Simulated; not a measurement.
Reaction (redistribution): `N[SiH2][SiH2]CO` + `CSBO[SiH3]` → `CS[SiH2][SiH2]N` + `OCBO[SiH3]`

Calculated with an electronic-structure code (gas phase, PBE0-D4/def2-TZVP geometries, no zero-point term in ΔE). CCSD(T)/CBS is the MP2 limit (def2-TZVPP, def2-QZVPP) plus CCSD(T) − MP2 in def2-TZVPP, frozen cores. Functionals use def2-TZVPP. B3LYP here is the variant with VWN-RPA as its local correlation; programs differ in this. One conformer a species, not always the lowest.

```
             level  ΔE (kJ/mol)  difference from CCSD(T)/CBS
            PBE-D4          5.5                          9.0
         r2SCAN-D4          3.2                          6.7
           PBE0-D4         -1.1                          2.4
          B3LYP-D4         -1.4                          2.1
           ωB97X-V         -3.6                         -0.1
           ωB97M-V         -4.0                         -0.5
            B2PLYP          0.8                          4.3
               PBE          7.9                         11.4
            r2SCAN          3.9                          7.4
              PBE0          1.1                          4.6
             B3LYP          2.3                          5.8
     HF/def2-TZVPP        -10.9                         -7.4
    MP2/def2-TZVPP         -1.2                          2.3
SCS-MP2/def2-TZVPP         -1.5                          2.0
   CCSD/def2-TZVPP         -2.2                          1.3
CCSD(T)/def2-TZVPP          0.8                          4.3
     HF/def2-QZVPP        -11.1                         -7.6
    MP2/def2-QZVPP         -3.8                         -0.3
SCS-MP2/def2-QZVPP         -4.0                         -0.5
      HF/CBS(def2)        -11.2                         -7.7
     MP2/CBS(def2)         -5.5                         -2.0
    CCSD/CBS(def2)         -6.5                         -3.0
       CCSD(T)/CBS         -3.5                            0
```

Largest T1 diagnostic among the species: 0.013.

In def2-TZVPP, CCSD(T) changes the Hartree–Fock value by +11.6 kJ/mol (the triples alone add +2.9 kJ/mol) and MP2 changes it by +9.7 kJ/mol. From PBE to PBE0 (25 % exact exchange), in def2-TZVPP and without D4, ΔE moves by −6.8 kJ/mol.

CCSD(T)/CBS has its own doubt, a few kJ/mol and more with outer-core shells, so smaller differences from it don't rank the levels.

Wall times of runs on species here (12 to 14 atoms): PBE0-D4/def2-TZVPP single point (4 runs), 1.7 to 3.4 s each on 2 to 4 threads, plus one NVIDIA H100 GPU for one of the runs; r2SCAN-D4/def2-TZVPP single point (4 runs), 2.3 to 5.5 s each on 2 to 4 threads, plus one NVIDIA H100 GPU for one of the runs; MP2/def2-QZVPP single point (4 runs), 6.5 to 25 s each on 2 to 4 threads, plus one NVIDIA H100 GPU for one of the runs; CCSD(T)/def2-TZVPP single point (4 runs), 9 s to 3.9 min each on 2 to 4 threads, plus one NVIDIA H100 GPU for one of the runs. They ran on various AMD EPYC and Arm Neoverse processors. The hosts and some GPUs were shared with other jobs. The program was a development build.
